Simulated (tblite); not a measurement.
C7H11BNOP.
Bonds: C1–C2 (triple), C2–P3, P3–B4, B4–C5, C5–N6 (triple), P3–C7, C7–C8, C8–O9, O9–C10, C10–C11, P3–C11. Hydrogens: H12 on C1; H13, H14 on B4; H15, H16 on C7; H17, H18 on C8; H19, H20 on C10; H21, H22 on C11.
Bond orders are those of one Lewis drawing.

Computed with GFN2-xTB (tblite), gas phase: L-BFGS steps from a force-field or distance-geometry start until the largest atomic force falls under 0.01 eV/Å.

Step 25: E = -849.8269 eV
```
atom  x, y, z in Å  |  force x, y, z in eV/Å
C1     -1.0903    2.8737   -0.6010   -0.028   0.271  -0.097
C2     -0.8365    1.7624   -0.2224    0.083  -0.208   0.044
P3     -0.6925    0.0825    0.2912    0.130   0.070  -0.067
B4     -2.2697   -0.6769    1.1228    0.095   0.033  -0.085
C5     -2.1308   -2.1528    0.6962    0.067  -0.111  -0.060
N6     -1.9813   -3.2257    0.3124   -0.016  -0.066   0.040
C7     -0.0587   -0.7095   -1.2497    0.050  -0.003  -0.065
C8      1.3438   -0.2023   -1.5999    0.017  -0.105  -0.020
O9      2.2794   -0.4886   -0.5901   -0.059  -0.075   0.032
C10     2.1384    0.2989    0.5643   -0.013   0.003  -0.033
C11     0.8264    0.0882    1.3417    0.148  -0.017  -0.056
H12    -1.2682    3.8569   -0.9373    0.018  -0.075   0.058
H13    -3.2055   -0.1572    0.6196   -0.149   0.062  -0.052
H14    -2.1626   -0.5073    2.2893   -0.002   0.041   0.137
H15    -0.0179   -1.7914   -1.0877   -0.031   0.026   0.114
H16    -0.7483   -0.5296   -2.0792   -0.031   0.083   0.090
H17     1.3310    0.8764   -1.8300   -0.040  -0.035   0.106
H18     1.7154   -0.7376   -2.4778   -0.021   0.008  -0.049
H19     2.2563    1.3577    0.2815   -0.097   0.031   0.115
H20     2.9792   -0.0002    1.1996   -0.028   0.126  -0.013
H21     0.7280    0.8792    2.0945   -0.052  -0.109  -0.047
H22     0.8542   -0.8776    1.8613   -0.042   0.050  -0.092
```

Step 26: E = -849.8356 eV
```
atom  x, y, z in Å  |  force x, y, z in eV/Å
C1     -1.0851    2.8713   -0.5968   -0.010   0.238  -0.089
C2     -0.8294    1.7618   -0.2142    0.080  -0.157   0.030
P3     -0.6896    0.0815    0.2912    0.101   0.044  -0.038
B4     -2.2648   -0.6687    1.1211   -0.007  -0.050  -0.042
C5     -2.1295   -2.1525    0.7068    0.109  -0.019  -0.084
N6     -1.9639   -3.2222    0.3201   -0.040  -0.061   0.062
C7     -0.0637   -0.7039   -1.2549    0.081  -0.024  -0.039
C8      1.3454   -0.2130   -1.5994    0.049  -0.061  -0.039
O9      2.2795   -0.4805   -0.5835   -0.074  -0.138   0.031
C10     2.1278    0.3125    0.5655    0.027  -0.013  -0.053
C11     0.8241    0.0735    1.3454    0.153  -0.001  -0.064
H12    -1.2585    3.8530   -0.9363    0.004  -0.035   0.049
H13    -3.2010   -0.1505    0.6095   -0.101   0.029  -0.012
H14    -2.1626   -0.4957    2.2910   -0.009   0.050   0.063
H15    -0.0311   -1.7852   -1.0966   -0.062  -0.026   0.105
H16    -0.7538   -0.5096   -2.0821    0.013   0.064   0.106
H17     1.3388    0.8593   -1.8461   -0.047   0.061   0.079
H18     1.7245   -0.7606   -2.4654   -0.038  -0.019  -0.074
H19     2.2228    1.3708    0.2740   -0.117   0.050   0.121
H20     2.9813    0.0374    1.1941   -0.037   0.110   0.020
H21     0.7207    0.8465    2.1159   -0.052  -0.111  -0.049
H22     0.8578   -0.9056    1.8398   -0.024   0.069  -0.086
```

Step 27: E = -849.8428 eV
```
atom  x, y, z in Å  |  force x, y, z in eV/Å
C1     -1.0802    2.8703   -0.5938    0.028   0.095  -0.040
C2     -0.8232    1.7614   -0.2074    0.067  -0.025  -0.015
P3     -0.6843    0.0813    0.2901    0.036   0.009   0.003
B4     -2.2599   -0.6620    1.1185   -0.099  -0.104   0.009
C5     -2.1265   -2.1527    0.7143    0.126   0.097  -0.083
N6     -1.9502   -3.2206    0.3277   -0.051  -0.083   0.067
C7     -0.0659   -0.7001   -1.2601    0.074  -0.037   0.012
C8      1.3475   -0.2228   -1.6004    0.062  -0.009  -0.035
O9      2.2774   -0.4768   -0.5773   -0.046  -0.150   0.020
C10     2.1192    0.3237    0.5654    0.054  -0.022  -0.057
C11     0.8250    0.0612    1.3475    0.093   0.014  -0.067
H12    -1.2504    3.8500   -0.9348   -0.013   0.032   0.030
H13    -3.1992   -0.1447    0.6014   -0.026  -0.013   0.026
H14    -2.1633   -0.4853    2.2931   -0.009   0.048  -0.037
H15    -0.0430   -1.7809   -1.1016   -0.081  -0.055   0.080
H16    -0.7577   -0.4914   -2.0826    0.039   0.036   0.098
H17     1.3443    0.8460   -1.8573   -0.038   0.100   0.051
H18     1.7309   -0.7805   -2.4574   -0.038  -0.027  -0.082
H19     2.1930    1.3826    0.2706   -0.123   0.047   0.091
H20     2.9816    0.0714    1.1900   -0.019   0.082   0.042
H21     0.7139    0.8170    2.1329   -0.041  -0.089  -0.039
H22     0.8607   -0.9276    1.8206    0.004   0.056  -0.074
```

**Question.** Estimate the geometry and energy of step 28. (The exact step hangs on the optimiser's Hessian estimate; all steps are aligned on step 27, rigid shifts and turns removed.)

**Answer.** E = -849.8490 eV, largest force 0.218 eV/Å
```
atom  x, y, z in Å  |  force x, y, z in eV/Å
C1     -1.0755    2.8704   -0.5919    0.065  -0.058   0.014
C2     -0.8172    1.7617   -0.2027    0.052   0.105  -0.061
P3     -0.6788    0.0814    0.2889   -0.035  -0.017   0.034
B4     -2.2571   -0.6581    1.1161   -0.139  -0.103   0.039
C5     -2.1216   -2.1522    0.7183    0.117   0.172  -0.065
N6     -1.9403   -3.2203    0.3353   -0.048  -0.110   0.060
C7     -0.0661   -0.6981   -1.2642    0.044  -0.041   0.066
C8      1.3501   -0.2307   -1.6020    0.051   0.030  -0.018
O9      2.2743   -0.4771   -0.5718    0.005  -0.111   0.001
C10     2.1133    0.3324    0.5643    0.057  -0.021  -0.044
C11     0.8277    0.0517    1.3479    0.000   0.018  -0.057
H12    -1.2442    3.8486   -0.9331   -0.027   0.089   0.011
H13    -3.1982   -0.1401    0.5953    0.032  -0.050   0.051
H14    -2.1639   -0.4763    2.2939   -0.009   0.035  -0.112
H15    -0.0542   -1.7787   -1.1036   -0.081  -0.061   0.047
H16    -0.7602   -0.4762   -2.0808    0.052   0.008   0.073
H17     1.3476    0.8372   -1.8644   -0.016   0.084   0.031
H18     1.7351   -0.7968   -2.4529   -0.032  -0.013  -0.076
H19     2.1667    1.3928    0.2698   -0.110   0.021   0.039
H20     2.9812    0.1004    1.1876    0.010   0.052   0.047
H21     0.7077    0.7914    2.1456   -0.022  -0.052  -0.022
H22     0.8630   -0.9439    1.8037    0.034   0.023  -0.058
```

The energy changes by -0.0062 eV. The first-order estimate −F·Δx gives -0.0085 eV and the mean of the old and new forces, exact on a quadratic surface, -0.0062 eV. The step makes an angle of 76° with the force vector and moves no atom by more than 0.029 Å.

What follows is the cost of the whole relaxation. Hardware: Arm Neoverse V1, one thread, on a shared host. Cost: 1.2 s wall.
